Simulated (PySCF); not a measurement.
Ground-state electric properties of a mixed set of molecules.

All values: B3LYP/def2-SVPD (PySCF) at PBE0-D3(BJ)/def2-SVP geometries, gas phase, one conformer each. Core orbitals are frozen in the response; Δα² is half the sum of the squared differences of the principal polarisabilities. The calculation is non-relativistic, for gallium, arsenic, selenium and bromine too.

(1) Rank by polarisability anisotropy Δα, highest first.
A. `C1[C@H]2C[C@@H](C1)CC2`
B. `[SH:1][c:2]1[cH:3][cH:4][c:5]([Br:6])[cH:7][cH:8]1` with H–S1–C2–C3 0°
C. CrSeF4 (`[F][Cr]([F])([F])([F])=[Se]`)
D. `C[O][Cu]<-[AsH3]` (Cu(AsH3)(OMe))
E. `Bc1ccccc1C`
F. `[CH2:1]1[CH2:2][CH2:3][C:4]2([CH2:5]1)[CH2:6][CH2:7]2` with C5–C1–C2–C3 42°, C1–C2–C3–C4 -34°, C2–C3–C4–C5 13°, C3–C4–C5–C1 13°

(2) Rank by dipole moment, highest first.
A. `[CH3:1][CH2:2][C:3]1=[CH:4][CH2:5][CH2:6][CH2:7]1` with C1–C2–C3–C4 -116°, C3–C4–C5–C6 14°, C4–C5–C6–C7 -22°, C5–C6–C7–C3 22°, C2–C3–C7–C6 168° (1-ethyl-1-cyclopentene)
B. Cu(AsH3)(OMe) (`C[O][Cu]<-[AsH3]`)
C. CrSeF4, `[F][Cr]([F])([F])([F])=[Se]`
D. `[CH3:1][O:2][C:3](=[O:4])[SiH2:5][SiH2:6][NH2:7]` with C1–O2–C3–O4 0°, O2–C3–Si5–Si6 -101°, C3–Si5–Si6–N7 -170°, Si5–Si6–N7–H -165° and 56°
E. `[SH:1][c:2]1[cH:3][cH:4][c:5]([Br:6])[cH:7][cH:8]1` with H–S1–C2–C3 0°
F. `[H][Ga]([H])([H])(<-[NH](C)C)<-[NH](C)C` (Ga(NHMe2)2H3)

(3) Rank by mean static polarisability, highest first.
A. `Bc1ccccc1C`
B. `[H][Ga]([H])([H])(<-[NH](C)C)<-[NH](C)C`
C. `CCC1=CCCC1`
D. `Sc1ccc(Br)cc1`
E. `COC(=O)[SiH2][SiH2]N`
F. `C[C@H]1[C@@H]2CC[C@H]1C2`

## Answers

(1) B (13.96 Å³), E (9.06 Å³), D (7.07 Å³), C (4.24 Å³), F (2.11 Å³), A (0.62 Å³).

(2) B (6.46 D), C (3.90 D), D (1.54 D), E (1.31 D), A (0.24 D), F (0.09 D).

(3) D (17.40 Å³), B (16.40 Å³), E (14.86 Å³), A (14.63 Å³), C (12.39 Å³), F (11.64 Å³).

All values together:

| SMILES | formula | μ (D) | HOMO (eV) | LUMO (eV) | α (Å³) | Δα (Å³) | electrons | α per electron (Å³) | ΔSCF removal energy (eV) |
| --- | --- | --- | --- | --- | --- | --- | --- | --- | --- |
| [F][Cr]([F])([F])([F])=[Se] | CrF4Se | 3.90 | -9.29 | -6.11 | 9.80 | 4.24 | 94 | 0.104 | – |
| C1CCC2(C1)CC2 | C7H12 | 0.24 | -7.28 | 0.55 | 11.78 | 2.11 | 54 | 0.218 | 9.43 |
| C[O][Cu]<-[AsH3] | CH6AsCuO | 6.46 | -5.52 | -1.13 | 11.63 | 7.07 | 82 | 0.142 | – |
| C[C@H]1[C@@H]2CC[C@H]1C2 | C7H12 | 0.11 | -7.89 | 0.55 | 11.64 | 1.66 | 54 | 0.216 | 9.96 |
| Sc1ccc(Br)cc1 | C6H5BrS | 1.31 | -6.28 | -1.06 | 17.40 | 13.96 | 92 | 0.189 | – |
| C1C[C@H]2CC[C@@H]1C2 | C7H12 | 0.10 | -7.94 | 0.39 | 11.43 | 0.62 | 54 | 0.212 | 10.02 |
| COC(=O)[SiH2][SiH2]N | C2H9NO2Si2 | 1.54 | -7.17 | -0.95 | 14.86 | 4.73 | 72 | 0.206 | 9.07 |
| Bc1ccccc1C | C7H9B | 1.60 | -7.03 | -2.22 | 14.63 | 9.06 | 56 | 0.261 | – |
| CCC1=CCCC1 | C7H12 | 0.24 | -6.35 | 0.31 | 12.39 | 4.20 | 54 | 0.229 | – |
| [H][Ga]([H])([H])(<-[NH](C)C)<-[NH](C)C | C4H17GaN2 | 0.09 | -6.49 | 0.09 | 16.40 | 4.31 | 86 | 0.191 | – |

Conformers: `[CH2:1]1[CH2:2][CH2:3][C:4]2([CH2:5]1)[CH2:6][CH2:7]2` with C5–C1–C2–C3 42°, C1–C2–C3–C4 -34°, C2–C3–C4–C5 13°, C3–C4–C5–C1 13°; `[SH:1][c:2]1[cH:3][cH:4][c:5]([Br:6])[cH:7][cH:8]1` with H–S1–C2–C3 0°; `[CH3:1][O:2][C:3](=[O:4])[SiH2:5][SiH2:6][NH2:7]` with C1–O2–C3–O4 0°, O2–C3–Si5–Si6 -101°, C3–Si5–Si6–N7 -170°, Si5–Si6–N7–H -165° and 56°; `[CH3:1][CH2:2][C:3]1=[CH:4][CH2:5][CH2:6][CH2:7]1` with C1–C2–C3–C4 -116°, C3–C4–C5–C6 14°, C4–C5–C6–C7 -22°, C5–C6–C7–C3 22°, C2–C3–C7–C6 168°.

A dash marks a removal energy that wasn't run or isn't settled.

**Question.** How closely does the mean polarisability follow the number of electrons in this set?

**Answer.** The correlation coefficient is 0.30; α per electron runs from 0.104 to 0.261 Å³.

Run times: 10 timed runs behind this (TDDFT B3LYP/def2-SVPD; inputs of 6 to 24 atoms) needed 32 s to 6.8 min of wall time each (median 87 s), on 1 to 2 threads of various AMD EPYC, Arm Neoverse and Intel Xeon processors (where recorded). Some hosts were shared with other jobs, which can slow a run.
